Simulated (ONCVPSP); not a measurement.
Plane-wave convergence, ONCV potential for Ra

| Item | Value |
| --- | --- |
| Element | radium |
| Generator | ONCVPSP 4.0.1 |
| Type | optimised norm-conserving Vanderbilt (ONCV) |
| Functional | BLYP |
| Relativity | scalar-relativistic |
| Frozen core | [Xe] 4f14 5d10 |
| Valence charge | 10 |
| Reference configuration | 6s2 6p6 7s1.5 (charge +0.5) |
| Partial waves | 6s+7s: rc 2.80 bohr, ncon 3, nbas 7, qcut 3.7 1/bohr, 2 projectors; 6p: rc 2.65 bohr, ncon 4, nbas 9, qcut 5.5 1/bohr, 2 projectors, debl 2.7 Ha; d scattering state at 0.3 Ha: rc 2.60 bohr, ncon 4, nbas 8, qcut 4 1/bohr, local |
| Local potential | the d channel |
| Core correction | Teter function, fcfact 3.75, rcfact 1.15 |

In the d channel the program set the typed energies aside and used 0.050 Ha.

For each optimised wave give the share of its norm inside rc, the residual kinetic energy above qcut (Ha) and the cutoffs (Ha) for errors of 10, 1, 0.1 and 0.01 mHa per electron.

```csv
wave,norm inside rc,residual KE,10 mHa,1 mHa,0.1 mHa,0.01 mHa
6s,0.967,1.2e-05,1.7,4.3,5.7,8.0
7s,0.099,2.8e-05,1.6,4.5,6.1,10.6
6p,0.802,1.5e-07,5.9,9.0,11.1,12.8
p projector 2,0.139,4.5e-06,7.8,10.8,13.0,14.6
d projector 1,0.093,8.9e-06,2.0,3.0,4.2,7.9
```

The occupied waves need 9.0 Ha and 11 Ha for 1 and 0.1 mHa.

Cost: the ONCVPSP run behind this took 4.9 s of wall time on one thread (processor not recorded).
